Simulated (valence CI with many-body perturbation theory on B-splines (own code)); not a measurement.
**Forbidden lines of Cn63+**

Calculated by relativistic CI+MBPT: three valence electrons over a frozen Dirac-Fock core [Kr] 4d10, radial functions for each j: 7 s, 7 p, 7 d, 7 f, 4 g, 2 h, with the one-electron correlation potential Σ1 (screened to all orders), the two-electron term Σ2, the three-electron term Σ3, Breit, model QED; selected single and double excitations, second order for the rest, scaled by the run's own slope (own B-spline code, finite nucleus).

The last digits are not significant, and no measured levels were compared; by estimate large intervals hold to a few tenths of a per cent, small ones and those within an open d or f shell to about a per cent. The list stops below the first excitations out of the core. Only levels of the ground parity were solved; by the run's estimate the other parity begins above the list, which can be wrong where configurations are misplaced. The start configuration was taken from a lighter ion of the sequence.

Lines 1 to 50 of 120 in falling wavelength, among levels below 2675600 cm⁻¹, chosen from the decays that carry over 1 % of a level's rate. Wavelengths and rates use the calculated energies. Electric multipoles are in the length gauge, E1 and E2 with the static RPA response of the core. S is in atomic units (e²a₀⁴ for E2 and M2, e²a₀⁶ for E3), for M1 in squared Bohr magnetons. Weak lines are less certain than strong ones. Lines between different terms over intervals too small for the method are left out, as are lines whose strength nearly cancels. The highest levels of a list are the least certain.

Levels are named by their leading jj configuration (3d3/2^4 stands for four electrons in 3d with j = 3/2), which in mixed levels can hold well under half, so a name can repeat and another be missing. Letters in brackets count levels of one name in rising energy.

```csv
λ vac (Å),Upper,Lower,Type,A (s⁻¹),S (a.u.)
2816,(4f5/2^2 4f7/2) J=9/2 [b],(4f5/2^2 4f7/2) J=11/2 [b],M1,2.68e+02,2.22e+00
2748,(4f5/2^2 4f7/2) J=15/2,(4f5/2^2 4f7/2) J=13/2,M1,3.05e+02,3.76e+00
1832,(4f5/2^3) J=5/2,(4f5/2^3) J=3/2,M1,3.58e+01,4.90e-02
1686,(4f5/2^2 4f7/2) J=9/2 [b],(4f5/2^2 4f7/2) J=7/2 [b],M1,1.86e+03,3.31e+00
1446,(4f5/2^2 4f7/2) J=11/2 [b],(4f5/2^2 4f7/2) J=13/2,M1,5.14e+02,6.92e-01
1380,(4f5/2^2 4f7/2) J=13/2,(4f5/2^2 4f7/2) J=11/2 [a],M1,4.07e+03,5.55e+00
990.6,(4f5/2^2 4f7/2) J=11/2 [b],(4f5/2^2 4f7/2) J=9/2 [a],M1,1.18e+03,5.10e-01
770.5,(4f5/2^2 4f7/2) J=7/2 [c],(4f5/2^2 4f7/2) J=9/2 [b],M1,3.56e+03,4.83e-01
732.8,(4f5/2^2 4f7/2) J=9/2 [b],(4f5/2^2 4f7/2) J=9/2 [a],M1,2.17e+03,3.16e-01
729.3,(4f5/2^3) J=5/2,(4f5/2^3) J=9/2,E2,3.99e+00,4.41e-03
706.2,(4f5/2^2 4f7/2) J=11/2 [b],(4f5/2^2 4f7/2) J=11/2 [a],M1,1.35e+03,2.12e-01
593.3,(4f5/2^2 4f7/2) J=7/2 [c],(4f5/2^2 4f7/2) J=5/2 [b],M1,1.89e+04,1.17e+00
568.9,(4f5/2 4f7/2^2) J=7/2 [c],(4f5/2 4f7/2^2) J=7/2 [a],M1,6.27e+03,3.42e-01
564.6,(4f5/2^2 4f7/2) J=9/2 [b],(4f5/2^2 4f7/2) J=11/2 [a],M1,5.19e+02,3.47e-02
556.0,(4f5/2 4f7/2^2) J=5/2 [c],(4f5/2 4f7/2^2) J=5/2 [b],M1,1.06e+04,4.05e-01
528.9,(4f5/2^2 4f7/2) J=7/2 [c],(4f5/2^2 4f7/2) J=7/2 [b],M1,2.72e+03,1.19e-01
516.8,(4f5/2 4f7/2^2) J=5/2 [c],(4f5/2 4f7/2^2) J=3/2 [b],M1,2.99e+04,9.17e-01
453.2,(4f5/2 4f7/2^2) J=5/2 [b],(4f5/2^2 4f7/2) J=7/2 [c],M1,1.79e+04,3.72e-01
429.7,(4f5/2^2 4f7/2) J=7/2 [c],(4f5/2^2 4f7/2) J=5/2 [a],M1,1.01e+04,2.37e-01
423.5,(4f5/2 4f7/2^2) J=7/2 [b],(4f5/2^2 4f7/2) J=7/2 [c],M1,1.31e+05,2.95e+00
382.2,(4f7/2^3) J=15/2,(4f5/2 4f7/2^2) J=17/2,M1,2.19e+04,7.26e-01
371.6,(4f5/2 4f7/2^2) J=9/2 [c],(4f5/2^2 4f7/2) J=7/2 [c],M1,3.37e+04,6.40e-01
358.6,(4f5/2^2 4f7/2) J=5/2 [a],(4f5/2^3) J=5/2,M1,6.04e+04,6.19e-01
354.4,(4f5/2^2 4f7/2) J=3/2 [a],(4f5/2^3) J=5/2,M1,3.91e+04,2.58e-01
354.4,(4f5/2^2 4f7/2) J=7/2 [a],(4f5/2^3) J=5/2,M1,2.17e+04,2.86e-01
348.4,(4f5/2 4f7/2^2) J=11/2 [a],(4f5/2^2 4f7/2) J=11/2 [b],M1,4.74e+04,8.92e-01
342.5,(4f5/2 4f7/2^2) J=9/2 [b],(4f5/2^2 4f7/2) J=9/2 [b],M1,2.04e+05,3.04e+00
333.8,(4f5/2 4f7/2^2) J=13/2 [a],(4f5/2^2 4f7/2) J=13/2,M1,1.56e+05,3.01e+00
332.4,(4f5/2 4f7/2^2) J=7/2 [c],(4f5/2^2 4f7/2) J=7/2 [c],M1,1.59e+05,1.73e+00
328.7,(4f5/2 4f7/2^2) J=3/2 [a],(4f5/2^2 4f7/2) J=3/2 [b],M1,2.69e+04,1.42e-01
327.2,(4f5/2 4f7/2^2) J=3/2 [a],(4f5/2^2 4f7/2) J=5/2 [b],M1,7.70e+04,4.00e-01
318.5,(4f5/2 4f7/2^2) J=11/2 [b],(4f5/2^2 4f7/2) J=9/2 [b],M1,1.55e+05,2.23e+00
318.4,(4f5/2 4f7/2^2) J=7/2 [a],(4f5/2^2 4f7/2) J=7/2 [b],M1,1.02e+05,9.74e-01
313.9,(4f5/2 4f7/2^2) J=15/2,(4f5/2^2 4f7/2) J=15/2,M1,3.74e+05,6.86e+00
310.1,(4f5/2^2 4f7/2) J=7/2 [b],(4f5/2^3) J=5/2,M1,7.55e+05,6.67e+00
303.6,(4f5/2 4f7/2^2) J=5/2 [a],(4f5/2^2 4f7/2) J=3/2 [b],M1,8.17e+04,5.08e-01
299.9,(4f5/2^2 4f7/2) J=5/2 [a],(4f5/2^3) J=3/2,M1,5.66e+05,3.40e+00
297.7,(4f7/2^3) J=9/2,(4f5/2 4f7/2^2) J=9/2 [b],M1,8.58e+04,8.39e-01
297.0,(4f5/2^2 4f7/2) J=3/2 [a],(4f5/2^3) J=3/2,M1,5.51e+05,2.14e+00
296.1,(4f7/2^3) J=15/2,(4f5/2 4f7/2^2) J=15/2,M1,4.60e+05,7.09e+00
294.9,(4f5/2 4f7/2^2) J=9/2 [a],(4f5/2^2 4f7/2) J=7/2 [a],M1,3.16e+05,3.00e+00
292.6,(4f5/2^2 4f7/2) J=11/2 [a],(4f5/2^3) J=9/2,M1,1.11e+06,1.23e+01
292.5,(4f7/2^3) J=11/2,(4f5/2 4f7/2^2) J=11/2 [b],M1,3.53e+05,3.93e+00
291.5,(4f5/2^2 4f7/2) J=5/2 [b],(4f5/2^3) J=5/2,M1,4.36e+05,2.40e+00
290.4,(4f5/2^2 4f7/2) J=3/2 [b],(4f5/2^3) J=5/2,M1,2.46e+05,8.94e-01
286.1,(4f5/2 4f7/2^2) J=11/2 [b],(4f5/2^2 4f7/2) J=11/2 [b],M1,4.47e+05,4.66e+00
285.6,(4f5/2 4f7/2^2) J=1/2,(4f5/2^2 4f7/2) J=3/2 [b],M1,6.84e+05,1.18e+00
285.0,(4f5/2 4f7/2^2) J=1/2,(4f5/2^2 4f7/2) J=1/2,M1,8.57e+04,1.47e-01
284.7,(4f5/2 4f7/2^2) J=5/2 [a],(4f5/2^2 4f7/2) J=7/2 [b],M1,1.26e+05,6.46e-01
284.6,(4f5/2 4f7/2^2) J=9/2 [b],(4f5/2^2 4f7/2) J=7/2 [b],M1,8.92e+05,7.62e+00
```

Timing: the calculation behind this took 37 s of wall time on one thread of Intel Xeon at 2.3 GHz. The host was shared, so the time is rough.
